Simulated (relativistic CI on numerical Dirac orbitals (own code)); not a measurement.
**Fr VIII: computed level list**

These numbers are calculated, not measured: Dirac-Coulomb-Breit CI, orbitals from a KLI potential per configuration, a model potential for QED, unscaled Slater integrals (own radial code, finite nucleus).

CI space (outside the closed core [Xe] 4f14): 5d¹⁰6s², 5d¹⁰6s6p, 5d¹⁰6s6d, 5d¹⁰6s5f, 5d¹⁰6s6f, 5d⁹6s²5f, 5d¹⁰6p6d, 5d¹⁰6s6g, 5d¹⁰6s7s, 5d⁹6s²6p, 5d¹⁰6s7p, 5d¹⁰5f6d, 5d⁹6s²5g, 5d¹⁰6s7d, 5d¹⁰5g6p, 5d¹⁰6s8s, 5d¹⁰6s5g, 5d¹⁰6s8p, 5d¹⁰6p6g, 5d⁹6s²6d, 5d¹⁰6s8d, 5d¹⁰6p², 5d⁹5f6p², 5d¹⁰5f², 5d⁹5f³, 5d¹⁰6d², 5d⁹5f6d², 5d¹⁰5f6p, 5d⁹5f²6p, 5d¹⁰6f², 5d⁹5f6f², 5d¹⁰5g², 5d⁹5f5g². Double excitations out of closed p, d and f shells are left out; levels of such configurations are missing from the list, as are those of other unlisted configurations, and high levels can miss mixing partners. These lack a partner that the ground configuration has and come out too high: 5d⁹6s²6p, 5d⁹6s²5g, 5d⁹6s²6d.

```tsv
No.	Configuration	Term	J	E (cm⁻¹)	%	jj configuration (%)
1	5d¹⁰6s²	¹S	0	0	98	closed (98)
2	5d¹⁰6s6p	³P°	0	99344	99	6s 6p1/2 (99)
3	5d¹⁰6s6p	³P°	1	107787	84	6s 6p1/2 (94)
4	5d¹⁰6s6p	³P°	2	158177	99	6s 6p3/2 (99)
5	5d¹⁰6s6p	¹P°	1	181825	82	6s 6p3/2 (93)
6	5d¹⁰6p²	³P	0	257451	78	6p1/2^2 (97)
7	5d¹⁰6s5f	³F°	2	295741	99	6s 5f5/2 (99)
8	5d¹⁰6s5f	³F°	3	296424	98	6s 5f5/2 (63)
9	5d¹⁰6s5f	³F°	4	297589	99	6s 5f7/2 (99)
10	5d¹⁰6p²	¹D	2	302635	59	6p1/2 6p3/2 (88)
11	5d¹⁰6p²	³P	1	303456	100	6p1/2 6p3/2 (100)
12	5d¹⁰6s5f	¹F°	3	308008	98	6s 5f7/2 (63)
13	5d¹⁰6s6d	³D	2	347559	45	6s 6d3/2 (70)
14	5d¹⁰6s6d	³D	1	348019	99	6s 6d3/2 (99)
15	5d¹⁰6s6d	³D	2	353672	53	6s 6d5/2 (54)
16	5d¹⁰6s6d	³D	3	356002	99	6s 6d5/2 (99)
17	5d¹⁰6s6d	¹D	2	381070	46	6p3/2^2 (40)
18	5d¹⁰6p²	¹S	0	383612	74	6p3/2^2 (94)
19	5d¹⁰6s7s	³S	1	401459	100	6s 7s (100)
20	5d¹⁰6s7s	¹S	0	411357	97	6s 7s (97)
21	5d⁹6s²6p	³P°	2	416982	61	5d5/2^5 6p1/2 (98)
22	5d⁹6s²6p	³F°	3	420384	48	5d5/2^5 6p1/2 (99)
23	5d¹⁰5f6p	³G	3	427142	71	5f5/2 6p1/2 (99)
24	5d¹⁰5f6p	³G	4	435145	48	5f7/2 6p1/2 (97)
25	5d¹⁰5f6p	³D	3	435266	42	5f7/2 6p1/2 (97)
26	5d¹⁰5f6p	³F	2	439311	62	5f5/2 6p1/2 (90)
27	5d¹⁰6s7p	³P°	0	453033	99	6s 7p1/2 (99)
28	5d¹⁰6s7p	³P°	1	453818	72	6s 7p1/2 (96)
29	5d⁹6s²6p	³F°	2	456657	67	5d3/2^3 5d5/2^6 6p1/2 (81)
30	5d⁹6s²6p	³D°	1	463826	44	5d3/2^3 5d5/2^6 6p1/2 (86)
31	5d¹⁰6p6d	³F°	2	465612	61	6p1/2 6d3/2 (81)
32	5d¹⁰6s7p	³P°	2	473520	84	6s 7p3/2 (84)
33	5d¹⁰6s7p	¹P°	1	476612	65	6s 7p3/2 (80)
34	5d⁹6s²6p	³F°	4	477704	99	5d5/2^5 6p3/2 (99)
35	5d¹⁰6p6d	³F°	3	480380	62	6p1/2 6d5/2 (91)
36	5d¹⁰6p6d	³D°	1	481369	53	6p1/2 6d3/2 (81)
37	5d¹⁰6p6d	³P°	2	482045	23	6p1/2 6d5/2 (62)
38	5d¹⁰5f6p	¹F	3	482677	43	5f5/2 6p3/2 (89)
39	5d⁹6s²6p	¹D°	2	483138	45	5d5/2^5 6p3/2 (74)
40	5d⁹6s²6p	¹P°	1	485112	64	5d5/2^5 6p3/2 (79)
41	5d¹⁰5f6p	³F	4	485263	59	5f7/2 6p3/2 (58)
42	5d¹⁰5f6p	³G	5	486553	98	5f7/2 6p3/2 (98)
43	5d⁹6s²6p	³D°	3	487334	73	5d5/2^5 6p3/2 (99)
44	5d¹⁰5f6p	³D	3	491004	56	5f7/2 6p3/2 (87)
45	5d¹⁰5f6p	³D	2	492047	62	5f5/2 6p3/2 (93)
```

Energies count from the lowest computed level; ° marks odd parity. Filled j subshells are mostly left out of the jj labels.

The mean weight of the leading LS term, summed over parents, in these 45 levels is 73 %, and that of the leading jj configuration (from the same eigenvectors) 88 %, so jj coupling describes them better and the LS labels are nominal.

At this charge configurations can still be misplaced by up to about 7 % of their energy. Levels and lines within the n = 5 or 6 shells can be off by up to 10 % or somewhat more, and those that change n by about 2 %, since core polarisation is missing. Levels that differ in their count of f electrons can be misplaced by several ten thousand cm⁻¹, since the correlation energy of f electrons is missing or only estimated; rates across such gaps can be off by orders of magnitude.

LS names give the leading component of a level, which can be under half, so a name can repeat, a term be missing and a line seem to break the LS rules.

Run time: the calculation behind this took 9.8 s on one thread of AMD EPYC 7R43 (Zen 3). The host was shared with other jobs, which can slow a run.
